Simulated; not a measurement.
Minus the highest occupied eigenvalue as an estimate of the ionisation energy, Ac80+ to Ac88+. The LB94 potential has the -1/r tail that LDA and GGA lack but no energy functional. Calculated with a radial shooting solver on a logarithmic mesh with Libxc functionals: Dirac Kohn-Sham, LB94 model potential, spin-unpolarised, spherical densities, finite nucleus; open shells fill j = l - 1/2 first; Fermi nuclear charge, rms radius 5.6697 fm.

species  configuration   HOMO  -e(HOMO) (eV)  <r> (bohr)  IE, NIST (eV)    kind
Ac80+     [He] 2s2 2p5  2p3/2          23879      0.0567          23890  theory
Ac81+     [He] 2s2 2p4  2p3/2          24299      0.0564          24340  theory
Ac82+     [He] 2s2 2p3  2p3/2          24720      0.0561          24760  theory
Ac83+     [He] 2s2 2p2  2p1/2          28669      0.0466          28610  theory
Ac84+     [He] 2s2 2p1  2p1/2          29177      0.0463          29160  theory
Ac85+         [He] 2s2  2s1/2          29930      0.0572          29850  theory
Ac86+         [He] 2s1  2s1/2          30334      0.0570        30293.1  theory
Ac87+             [He]  1s1/2         120274      0.0143         119946  theory
Ac88+              1s1  1s1/2         121878      0.0142         122063  theory

Reference values: NIST Atomic Spectra Database (exp. = measured, semi-emp. = semi-empirical, theory = theoretical value adopted there). Spin polarisation and multiplet splitting are left out.

Beside tabulated values, note that spin-unpolarised runs miss the spin-polarisation part of the exchange energy of open shells.

Timing: 9 timed runs behind this needed 0.01 to 0.04 s of wall time each (median 0.03 s), on one thread (processor not recorded).
